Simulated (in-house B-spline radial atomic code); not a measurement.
The outermost shell (largest non-relativistic mean radius) with and without relativity; Dirac values are averaged over j. Computed with an all-electron radial atomic-structure program (B-spline basis): non-relativistic Hartree-Fock and Dirac-Hartree-Fock, averages of the configuration (point nuclei without relativity, finite nuclei with it).

For ions that NIST doesn't list, the configuration is carried over from the isoelectronic series.

```tsv
ion	configuration	outermost shell	radius non-relativistic (bohr)	radius Dirac (bohr)	radius change (%)	level non-relativistic (eV)	level Dirac (eV)	spin-orbit splitting (eV)
Ti3+	[Ar] 3d1	3d	1.2477	1.2527	0.39841	-43.350	-43.121	0.050527
Rb3+	[Ar] 3d10 4s2 4p4	4p	1.5908	1.5824	-0.52878	-52.944	-53.098	1.099
Pr3+	[Xe] 4f2	5p	1.7176	1.6889	-1.6685	-52.224	-52.953	3.3279
Nd3+	[Xe] 4f3	5p	1.6865	1.6554	-1.8403	-53.213	-54.078	3.592
Mc3+	[Rn] 5f14 6d10 7s2	7s	2.5488	1.974	-22.551	-34.302	-47.188	-
```

Time and hardware: 10 timed runs behind this took 0.05 to 2.4 s of wall time each (median 0.7 s), on one thread (processor not recorded).
